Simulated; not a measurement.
Nd II, configuration [Xe] 4f4 6s1 (the NIST ground configuration).

Method: scalar-relativistic Kohn-Sham, BLYP, spin-polarised, spherical densities, finite nucleus; open shells are filled with parallel spins first (spin-orbit coupling, left out, can overturn this in heavy ions); Fermi nuclear charge, rms radius 4.9123 fm; computed with a radial shooting solver on a logarithmic mesh with Libxc functionals.

Energy parts (eV):
total: -261885.59
kinetic: 278710.16
electron-nucleus: -635685.75
Hartree: 101154.77
exchange-correlation: -6064.78

Orbitals (lengths in bohr, moments of r in powers of bohr; <r^-3> diverges for s and p1/2; r(max) is where P^2 peaks; r(90%) holds 90 % of the orbital's charge):
orbital  occ.  eigenvalue (eV)  <r^-3>      <r^2>   r(max)  r(90%)
1s up       1        -43408.64       -  0.0007599  0.01510  0.0426
1s down     1        -43408.63       -  0.0007599  0.01510  0.0426
2s up       1        -7025.608       -    0.01203  0.08550   0.156
2s down     1        -7025.590       -    0.01203  0.08550   0.156
2p up       3        -6281.851    9019   0.009622  0.06891   0.145
2p down     3        -6281.838    9019   0.009622  0.06891   0.145
3s up       1        -1528.439       -    0.08109   0.2438   0.391
3s down     1        -1527.388       -    0.08101   0.2437   0.391
3p up       3        -1293.851    1835    0.08113   0.2388   0.396
3p down     3        -1292.806    1837    0.08104   0.2387   0.396
3d up       5        -968.0597   250.5    0.06885   0.1960   0.378
3d down     5        -967.2470   250.8    0.06874   0.1960   0.377
4s up       1        -309.2118       -     0.4165   0.5651   0.873
4s down     1        -306.3027       -     0.4162   0.5649   0.872
4p up       3        -232.3968   399.4     0.4708   0.5899   0.936
4p down     3        -229.4764   399.5     0.4706   0.5896   0.936
4d up       5        -123.2042   44.87     0.5809   0.6186    1.06
4d down     5        -120.2847   44.86     0.5816   0.6182    1.07
4f up       4          -8.2689   4.936      1.646   0.6627    1.93
4f down     0          -5.7833   4.685      1.967   0.6647    2.12
5s up       1         -46.8384       -      2.421    1.315    2.11
5s down     1         -45.0163       -      2.469    1.324    2.14
5p up       3         -28.2933   54.50      3.361    1.491    2.53
5p down     3         -26.8596   52.19      3.451    1.507    2.56
6s up       1          -8.4881       -      17.52    3.512    5.70

The highest occupied level is 4f up at -8.269 eV. Spin moment in Bohr magnetons: 5. The density falls to 0.001 e/bohr^3 at r = 4.59 bohr.

Cost: the calculation behind this needed 0.35 s of wall time on one thread of Arm Neoverse N1. The host was shared, so the time is rough.
